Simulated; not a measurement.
Ti4+, configuration [Ne] 3s1.5 3p6 4s0.5 (fractional occupations, a model configuration).

Method: scalar-relativistic Kohn-Sham, PBE, spin-polarised, spherical densities, finite nucleus; open shells are filled with parallel spins first; Fermi nuclear charge, rms radius 3.5921 fm; computed with a radial shooting solver on a logarithmic mesh with Libxc functionals.

Energy parts (eV):
total: -23096.762
kinetic: 23295.027
electron-nucleus: -53859.783
Hartree: 8561.505
exchange-correlation: -1093.511

Orbitals (lengths in bohr, moments of r in powers of bohr; <r^-3> diverges for s and p1/2; r(90%) holds 90 % of the orbital's charge):
orbital,occ.,eigenvalue (eV),<r^-3>,<1/r>,r(90%)
1s up,1,-4930.193,-,21.80,0.124
1s down,1,-4929.913,-,21.80,0.124
2s up,1,-599.2552,-,4.549,0.504
2s down,1,-598.9925,-,4.549,0.504
2p up,3,-506.5198,264.6,4.451,0.476
2p down,3,-506.2525,264.6,4.451,0.476
3s up,1,-119.0224,-,1.457,1.43
3s down,0.5,-117.9877,-,1.456,1.43
3p up,3,-94.3188,34.88,1.349,1.53
3p down,3,-93.3196,34.83,1.348,1.54
4s up,0.5,-39.5236,-,0.5738,3.38
4s down,0,-38.3456,-,0.5817,3.33

The highest occupied level is 4s up at -39.524 eV. The electron density at the nucleus is 8527 e/bohr^3 (large components only). Spin moment in Bohr magnetons: 1. The spin density at the nucleus is 30.77 e/bohr^3 (1s 0.27, 2s 0.08, 3s 25.46, 4s 4.96).

The calculation behind this took 0.19 s of wall time on one thread (processor not recorded).
